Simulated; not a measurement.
Valence configurations of Ac+ (all share [Rn]). Method: Dirac Kohn-Sham, PBE, spin-unpolarised, spherical densities, finite nucleus; open shells fill j = l - 1/2 first; Fermi nuclear charge, rms radius 5.6697 fm; computed with a radial shooting solver on a logarithmic mesh with Libxc functionals. Energies are relative to 7s2; eigenvalues in eV.

valence	E (eV)	e(5f5/2)	e(6d3/2)	e(7p1/2)	e(7s1/2)
7s2	0.000	-	-	-	-9.253
7s1.5 7p0.5	1.533	-	-	-6.427	-9.503
6d0.5 7s1.5	0.407	-	-8.062	-	-8.928
5f1 7s1	3.444	-3.845	-	-	-8.182
5f2	8.251	-2.664	-	-	-
7s1 7p1	3.076	-	-	-6.651	-9.744
5f0.5 7s1.5	1.472	-5.179	-	-	-8.675
6d1 7s1	0.865	-	-7.640	-	-8.608
6d0.5 7s1 7p0.5	1.903	-	-8.392	-6.183	-9.184

NIST lists [Rn] 7s2 as the ground configuration; this level of theory agrees among the configurations tried. The energies are those of spherical spin-averaged densities, not of single terms.

Cost: 9 timed runs behind this took 0.24 to 0.35 s of wall time each (median 0.27 s), on one thread (processor not recorded).
